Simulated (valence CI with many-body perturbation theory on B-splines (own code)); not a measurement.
# Rg⁴⁸⁺: calculated level list

Computed by relativistic CI+MBPT: three valence electrons over a frozen Dirac-Fock core [Kr] 4d10 4f14, radial functions for each j: 11 s, 11 p, 10 d, 8 f, 5 g, 2 h, with the one-electron correlation potential Σ1, the two-electron term Σ2, the three-electron term Σ3, Breit, model QED; selected CI, second order for the rest, scaled by the run's own slope (own B-spline code, finite nucleus).

The last digits are not significant, and no measured levels were compared; by estimate large intervals hold to a few tenths of a per cent, small ones and those within an open d or f shell to about a per cent. The list stops below the first excitations out of the core. The start configuration was taken from a lighter ion of the sequence.

Levels 1 to 7 of 7, with energies above the lowest level, (5s^2 5p1/2) J=1/2. "Leading %" is the weight of the configuration and term that name the level; weights of strongly mixed levels are sums over their largest components and can fall short. In the jj column 3d3/2^4 stands for four electrons in 3d with j = 3/2. Lifetimes count E1, E2, E3, M1 and M2 decay at the calculated energies, and are blank where another channel may lead or the interval is too uncertain; long ones can be off by a factor of two.

```csv
No.,Configuration,Term,J,E (Ry),Leading %,Lifetime,Leading jj,g
1,5s2.5p,2P°,1/2,0.000,100,,5s^2 5p1/2 (100 %),0.658
2,5s.5p2,4P,1/2,8.146,49,15.1 ps,5s 5p1/2^2 (100 %),2.058
3,5s2.5p,2P°,3/2,18.977,100,3.00 ns,5s^2 5p3/2 (100 %),1.329
4,5s.5p2,4P,3/2,26.216,88,17.5 ps,5s 5p1/2 5p3/2 (100 %),1.625
5,5s.5p2,2D,5/2,26.783,64,34.5 ps,5s 5p1/2 5p3/2 (99 %),1.337
6,5s.5p2,2D,3/2,27.455,58,342 fs,5s 5p1/2 5p3/2 (98 %),1.025
7,5s.5p2,2P,1/2,27.501,68,234 fs,5s 5p1/2 5p3/2 (100 %),1.299
```

The ionisation energy to 5s2 1S_0 of the next ion comes out as 2268.6 eV. All 7 levels together are meant to be complete up to 27.833 Ry.

The run behind this needed 1.7 min (wall time) on one thread of Arm Neoverse V1. The host was shared with other jobs, which can slow a run.
